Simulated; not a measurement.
Exchange energies: the exact (Fock) value of the Kohn-Sham orbitals and density-functional approximations, as 100 (|E| - |E exact|)/|E exact|, negative where the magnitude is too small. Species: No [Rn] 5f14 7s2; Sr [Kr] 5s2; Ca+ [Ar] 4s1. Calculated with a radial shooting solver on a logarithmic mesh with Libxc functionals: non-relativistic Kohn-Sham, exchange-only PBE, spin-polarised, spherical densities, point nucleus. Every spin shell is full or empty, so the densities are truly spherical. Functionals are evaluated on that one density, not self-consistently.

functional             No        Sr       Ca+
exact (hartree)  -511.644  -101.839  -35.0604
LDA                 -3.36     -5.42     -7.38
RPBE                -0.19     -0.17     -0.04
OPTX                +2.22     +0.92     +0.15
AM05                -3.20     -5.01     -6.55
B86b                +0.02     +0.06     +0.08
r2SCAN              -0.21     -0.05     -0.01
MS2                 -0.64     -0.46     0.00
Tao-Mo              -0.79     -0.69     -0.24
TASK                -1.63     -2.44     -2.99

Timing: 3 timed runs behind this took 0.15 to 0.36 s of wall time each, on one thread of AMD EPYC 7R43. The hosts were shared with other jobs.
